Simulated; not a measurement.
The gradient vanishes at this geometry of [HfCl3(OH)]+ (point group Cs).

```xyz
6

Hf    -0.0942     0.0563     0.0079
Cl     2.1177     1.1022     0.1119
Cl     2.0740    -1.4201     0.8712
Cl     0.0090    -2.3413    -0.4807
O     -1.6498     1.0462    -0.2076
H     -2.4566     1.5567    -0.3027
```
Charge +1, spin multiplicity 4.

A frequency calculation with PBE0/def2-TZVP with def2 ECPs, unrestricted follows. What does it show?

Minimum. Modes (cm⁻¹): 43, 62, 85, 103, 211, 226, 302, 312, 464, 470, 778, 3912. At this level the state lies 90.7 kcal/mol above the end found at multiplicity 2. At this point <S²> = 3.76. Spin–orbit coupling is left out, which matters for heavy atoms.
